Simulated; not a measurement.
An input meant for SbMe2Br (C₂H₆BrSb) (charge 0, singlet).

```yaml
crystal:
  periodic: [false, false, false]
  atoms:
    - {symbol: Sb, position_ang: [-0.319404, -0.554497, 1.178623]}
    - {symbol: C, position_ang: [1.533917, -0.526773, 0.019935]}
    - {symbol: H, position_ang: [1.293120, -0.584235, -1.050712]}
    - {symbol: H, position_ang: [2.164599, -1.380681, 0.304795]}
    - {symbol: H, position_ang: [2.070097, 0.411478, 0.234107]}
    - {symbol: C, position_ang: [-1.220561, 1.064168, 0.018646]}
    - {symbol: H, position_ang: [-2.288665, 1.143978, 0.264141]}
    - {symbol: H, position_ang: [-1.101984, 0.853810, -1.053208]}
    - {symbol: H, position_ang: [-0.715612, 2.009165, 0.274008]}
    - {symbol: Br, position_ang: [-1.415506, -2.436413, -0.190325]}
basis:
  gaussian: {orbitals: STO-3G}
magnetization: {spin_polarized: true, initial_magnetization: 8}
hamiltonian: {xc: {name: LC-wPBE}}
scf: {omitted_lower_state_checks: [starts]}
output: {forces: true}
```

```sh
$ dft run in.yaml --threads 4 --pin off --events-out ev --progress --plain --max-ram 3916MiB
```

Output, abridged:

```
Functional definition: LC-wPBE
682 factors; integrals over basis functions are off by at most 3.1e-5 eV
226 factors; integrals over basis functions are off by at most 3.0e-6 eV
mean field evaluation 1: about -241518.0668 eV, gradient 1.6e1 eV
mean field evaluation 2: about -241518.5215 eV, gradient 1.6e1 eV
mean field evaluation 4: about -241524.5003 eV, gradient 2.9e0 eV
mean field evaluation 8: about -241525.4089 eV, gradient 4.4e-1 eV
mean field evaluation 16: about -241525.4271 eV, gradient 7.9e-2 eV
mean field evaluation 32: about -241527.2455 eV, gradient 1.3e-1 eV
mean field -241527.21362204 eV, -8875.9613875846 hartree, gradient 9.1e-8 eV, S^2 20.006225; 0 other end points of the search recorded, 0 dependent functions left out
reference -241527.21362205 eV, -8875.9613875848 hartree; 56, 48 occupied and 5, 13 virtual orbitals, 682 factors
Total energy: -241527.21362205 eV, -8875.9613875848 hartree
Atom 0 at    -0.319404    -0.554497     1.178623 Å, force    -0.948201    -1.975559    12.934211 eV/Å
Atom 1 at     1.533917    -0.526773     0.019935 Å, force     8.800709     0.626144    -5.049598 eV/Å
Atom 2 at     1.293120    -0.584235    -1.050712 Å, force    -0.227500     0.029184     0.256615 eV/Å
Atom 3 at     2.164599    -1.380681     0.304795 Å, force    -0.295400    -0.067897     0.199474 eV/Å
Atom 4 at     2.070097     0.411478     0.234107 Å, force    -0.321549    -0.275673    -0.051521 eV/Å
Atom 5 at    -1.220561     1.064168     0.018646 Å, force   -19.226191   -22.773121   -13.227119 eV/Å
Atom 6 at    -2.288665     1.143978     0.264141 Å, force     0.408218     1.538899     0.997249 eV/Å
Atom 7 at    -1.101984     0.853810    -1.053208 Å, force     1.054797     1.106324     0.236972 eV/Å
Atom 8 at    -0.715612     2.009165     0.274008 Å, force    13.689728    26.776504     7.059948 eV/Å
Atom 9 at    -1.415506    -2.436413    -0.190325 Å, force    -2.934610    -4.984806    -3.356231 eV/Å
Dipole moment:    -0.386133    -0.704396     0.000481 e Å
Checks for a lower state left out: starts
```

Question: What is wrong with this run?

Answer: The spin is set far too high (8 unpaired electrons typed, 0 in the singlet as meant). The calculation finished and met its thresholds. The result belongs to that input, not to the species as meant.

The calculation behind this (10 atoms in its input) took 7 s of wall time on 4 threads of Arm Neoverse V1. The host was shared, and the program was a development build.
